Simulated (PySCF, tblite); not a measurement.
Isomers of [C7H16P]+ (charge +1). Calculated harmonic vibrations of the isolated species, GFN2-xTB (tblite), most abundant isotopes, no scaling. Against measured fundamentals such values can be off by several per cent, at times by over 20. Modes of hydrogen on phosphorus can be 10 to 20 % off. One conformer each.

Electronic energies: PBE0/pcSseg-1 single points on the GFN2-xTB geometries (PySCF, gas phase).

```tsv
SMILES	electronic energy, lowest = 0 (kcal/mol)
CC[C@@H]1CC[P@@H+]1CC	0.0
CC(C)[C@@H]1C[PH2+][C@@H]1C	14.2
C=C(C)[PH2+]CCCC	13.4
```

Task: How do GFN2-xTB zero-point energies change the relative energies?

Result: 
```json
{"SMILES": "CC[C@@H]1CC[P@@H+]1CC", "ZPE (kcal/mol)": "132.7", "of it from modes above 1550 cm⁻¹": "67.7", "electronic (kcal/mol)": "0.0", "with ZPE, lowest = 0 (kcal/mol)": "0.0", "lowest mode (cm⁻¹)": "68", "rings": "1"}
{"SMILES": "C=C(C)[PH2+]CCCC", "ZPE (kcal/mol)": "130.7", "of it from modes above 1550 cm⁻¹": "69.6", "electronic (kcal/mol)": "13.4", "with ZPE, lowest = 0 (kcal/mol)": "11.5", "lowest mode (cm⁻¹)": "30", "rings": "0"}
{"SMILES": "CC(C)[C@@H]1C[PH2+][C@@H]1C", "ZPE (kcal/mol)": "132.3", "of it from modes above 1550 cm⁻¹": "67.2", "electronic (kcal/mol)": "14.2", "with ZPE, lowest = 0 (kcal/mol)": "13.8", "lowest mode (cm⁻¹)": "93", "rings": "1"}
```

The zero-point energies span 2.0 kcal/mol, from `C=C(C)[PH2+]CCCC` to `CC[C@@H]1CC[P@@H+]1CC`. The order is unchanged.

Task: And how do the electronic energies of GFN2-xTB itself compare?

Result: `CC[C@@H]1CC[P@@H+]1CC` 0.0; `C=C(C)[PH2+]CCCC` 12.9; `CC(C)[C@@H]1C[PH2+][C@@H]1C` 8.5 kcal/mol, lowest = 0. Against the energies above, taken from the same isomer `CC[C@@H]1CC[P@@H+]1CC`, the largest difference is 5.7 kcal/mol.

Task: What do entropy and thermal enthalpy add at 298.15 K and 1 bar (rigid rotor, harmonic oscillator, one conformer each)?

Result: 
```json
{"SMILES": "CC[C@@H]1CC[P@@H+]1CC", "point group": "C1", "symmetry number": "1", "S (cal/(mol K))": "101.0", "H − H(0) (kcal/mol)": "7.36", "ZPE + H − H(0) − TS (kcal/mol)": "109.9"}
{"SMILES": "C=C(C)[PH2+]CCCC", "point group": "C1", "symmetry number": "1", "S (cal/(mol K))": "106.7", "H − H(0) (kcal/mol)": "7.85", "ZPE + H − H(0) − TS (kcal/mol)": "106.8"}
{"SMILES": "CC(C)[C@@H]1C[PH2+][C@@H]1C", "point group": "C1", "symmetry number": "1", "S (cal/(mol K))": "95.7", "H − H(0) (kcal/mol)": "7.00", "ZPE + H − H(0) − TS (kcal/mol)": "110.8"}
```

Timing: 3 of the runs behind this (PBE0/pcSseg-1 NMR shielding; inputs of 24 atoms) took 51 s to 3.4 min of wall time each, on one thread (processor not recorded).
